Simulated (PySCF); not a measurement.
Run record: geometry optimisation, NbCp2(OMe)2, `C[O][Nb+2]12345678([O]C)(<-[cH]9[cH]->1[cH]->2[cH-]->3[cH]->49)<-[cH]1[cH]->5[cH]->6[cH-]->7[cH]->81` [radical].

Method: PBE0-D3(BJ)/def2-SVP geometry optimisation, gas phase, def2 core potentials past Kr (PySCF 2.14.0). Start geometry: GFN2-xTB. The input is one job of a driver script: a line of settings, then coordinates in Å.

Command:
```bash
OMP_NUM_THREADS=1 python probes_run.py task.json out
```

Input:
```
{"job": {"xc": "PBE0", "basis": "def2-SVP", "d3": "d3bj", "grid": 1, "maxiter": 40, "shake": 0.03, "kind": "geom"}, "charge": 0, "multiplicity": 2}
Nb     0.098160     0.104560    -0.172890
C      0.120030     0.002310     2.422710
C     -1.012250    -0.644690     1.755080
C     -1.728030     0.393520     1.301640
C     -1.285100     1.620390     1.658410
C     -0.102320     1.417880     2.384540
H      0.952350    -0.487940     2.983040
H     -1.181180    -1.661850     1.909260
H     -2.866780     0.242880     1.082890
H     -1.758220     2.593930     1.578260
H      0.520730     2.150530     2.850640
C     -2.097140    -0.501430    -1.818140
C     -1.023480    -0.985510    -2.419170
C     -0.074740     0.067520    -2.545630
C     -0.691200     1.227420    -2.145830
C     -1.959620     0.932660    -1.654010
H     -3.006640    -1.032300    -1.629960
H     -0.795870    -2.019330    -2.685720
H      0.875010    -0.005930    -3.154510
H     -0.419340     2.287130    -2.358120
H     -2.792280     1.583100    -1.426160
O      1.610170     1.292640    -0.124840
C      2.845490     1.144660     0.394570
H      2.752310     1.169130     1.541950
H      3.596240     1.823170     0.121740
H      3.139160     0.145490     0.168670
O      1.338590    -1.316550    -0.220470
C      1.243310    -2.590270     0.032280
H      1.251640    -2.811150     1.061710
H      2.031390    -3.124000    -0.499520
H      0.258200    -3.028680    -0.398930
```

Output:
```
step   0  E = -673.18043586  max force = 0.155797
step   1  E = -673.24450024  max force = 0.025413
step   2  E = -673.25507676  max force = 0.024026
step   3  E = -673.26271758  max force = 0.020635
step   4  E = -673.26682372  max force = 0.013892
step   5  E = -673.26958222  max force = 0.009778
step   6  E = -673.27082186  max force = 0.006492
step   7  E = -673.27153569  max force = 0.004119
step   8  E = -673.27182128  max force = 0.002717
step   9  E = -673.27194679  max force = 0.001144
... (21 lines left out)
step  31  E = -673.27259204  max force = 0.000391
step  32  E = -673.27259185  max force = 0.000393
step  33  E = -673.27259166  max force = 0.000386
step  34  E = -673.27259148  max force = 0.000375
step  35  E = -673.27259127  max force = 0.000365
step  36  E = -673.27259107  max force = 0.000367
step  37  E = -673.27259086  max force = 0.000362
step  38  E = -673.27259067  max force = 0.000351
step  39  E = -673.27259045  max force = 0.000343
step  40  E = -673.27259024  max force = 0.000345
optimisation converged
```

Energies in Eh; «max force» is the largest Cartesian gradient component in Eh/bohr.

Give the first gradient maximum in eV/Å.

With 1 Eh/bohr = 51.422 eV/Å, 8.011 eV/Å.

In short: final energy -673.27259 Eh after 40 steps; dipole 2.47 D.

How long does this job take on one thread, AMD EPYC 9R45 (x86_64), shared host? And the peak memory of the process?

About 65 min, with 2.3 GiB resident at the peak, the Python interpreter and its libraries included.
Labels such as C1 count atoms from 1, the log's own numbers from 0.
